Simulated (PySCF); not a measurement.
**Relativistic terms along the 14-electron series**

Hartree-Fock calculated with PySCF 2.14 for the closed shells 1s1/2, 2s1/2, 2p1/2, 2p3/2, 3s1/2, 3p1/2, each ion in its own even-tempered s, p basis with a Gaussian nucleus. DC is four-component Dirac-Coulomb; Gaunt and Breit enter at first order (for levels, after relaxing the spinors in their mean field); X2C-1e keeps the bare 1/r₁₂; QED is absent.

| ion | E(DC) (hartree) | X2C-1e − DC (hartree) | Gaunt (hartree) | Breit (hartree) |
| --- | --- | --- | --- | --- |
| Sr²⁴⁺ | -2800.927 | 0.5039 | 1.759 | 1.602 |
| Pd³²⁺ | -4250.624 | 0.9134 | 3.283 | 2.986 |
| I³⁹⁺ | -5788.998 | 1.423 | 5.208 | 4.735 |
| Ho⁵³⁺ | -9683.988 | 3.008 | 11.22 | 10.20 |
| Re⁶¹⁺ | -12451.491 | 4.370 | 16.32 | 14.85 |
| Pb⁶⁸⁺ | -15239.390 | 5.941 | 22.04 | 20.08 |
| Pa⁷⁷⁺ | -19396.612 | 8.675 | 31.54 | 28.79 |
| No⁸⁸⁺ | -25530.099 | 13.69 | 47.45 | 43.45 |
| Mt⁹⁵⁺ | -30188.362 | 18.42 | 60.92 | 55.94 |

Estimate the missing row, Nd⁴⁶⁺.

The calculation gives E(DC) (hartree) -7594.050; X2C-1e − DC (hartree) 2.108; Gaunt (hartree) 7.810; Breit (hartree) 7.100.

With what power of Z does each term grow between Z = 46 and Z = 109?

X2C-1e − DC: 3.48; Gaunt: 3.39; Breit: 3.40. One-electron relativistic terms scale as Z⁴α² at low Z and faster as Zα grows; two-electron ones (picture change, Gaunt, Breit) as Z³α².

Timing: 10 timed runs behind this took 71 s to 2.4 min of wall time each (median 1.9 min), on one thread of various Arm Neoverse and Intel Xeon processors. The hosts were shared with other jobs, which can slow a run.
